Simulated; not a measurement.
Reactions of C$_{2}$H$_{7}$AlSi (`[CH3][Al]1[CH2][SiH2]1`).

Gas-phase electronic energies from the program, PBE0-D4/def2-TZVP geometries. CCSD(T)/CBS adds triple-zeta CCSD(T) − MP2 to the extrapolated MP2 energy (def2 sets, frozen cores). This one scheme is used for every species. DFT in def2-TZVPP. For Ge outer-core shells are correlated without core-valence functions, which leaves a few kJ/mol of doubt a bond. Scalar relativity is left out up to krypton. One conformer a species, not always the lowest.

```csv
reaction,MP2/CBS(def2) (eV),ωB97X-V (eV)
`[CH3][Al]1[CH2][SiH2]1` → `C[CH]1[AlH][SiH2]1`,0.63,0.60
`[CH3][Al]1[CH2][SiH2]1` + `C[SiH3]` → `C[SiH2][Al]1[CH2][SiH2]1` + CH₄,-0.08,-0.13
`[CH3][Al]1[CH2][SiH2]1` + `[GeH3][C]#[C][GeH3]` → `[GeH3][Al]1[CH2][SiH2]1` + `CC#[C][GeH3]`,0.08,-0.01
`[CH3][Al]1[CH2][SiH2]1` + `ClB1CC1` → `[Cl][Al]1[CH2][SiH2]1` + `CB1CC1`,-0.86,-0.85
`[CH3][Al]1[CH2][SiH2]1` → `[CH2]1[AlH][CH2][SiH2]1`,-1.14,-1.07
`[CH3][Al]1[CH2][SiH2]1` + H₂S → `[SH][Al]1[CH2][SiH2]1` + CH₄,-1.28,-1.22
`[CH3][Al]1[CH2][SiH2]1` + `C[O][Ge][OH]` → `C[O][Ge][O]C` + `[CH2]1[AlH][SiH2]1`,1.16,1.01
`[CH3][Al]1[CH2][SiH2]1` → `C[SiH]1[CH2][AlH]1`,0.07,0.07
`[CH3][Al]1[CH2][SiH2]1` → `C=C[SiH2][AlH2]`,0.32,0.20
```

(1) Give the CCSD(T)/CBS values in the same order. (Estimate.)

Largest T1 diagnostic: 0.015, for `C[O][Ge][OH]`.

Answers

(1) The program gave: 0.61, -0.15, 0.01, -0.85, -1.05, -1.25, 1.09, 0.08, 0.18 eV.

Wall-clock times of runs on species here (3 to 14 atoms): PBE0-D4/def2-TZVPP single point (19 runs), 0.25 to 7 s each; PBE0-D4/def2-TZVP vibrational analysis (15 runs), 1.7 s to 3.7 min each. They ran on 2 to 4 threads of various AMD EPYC and Arm Neoverse processors (where recorded). Some hosts were shared with other jobs. The program was a development build.
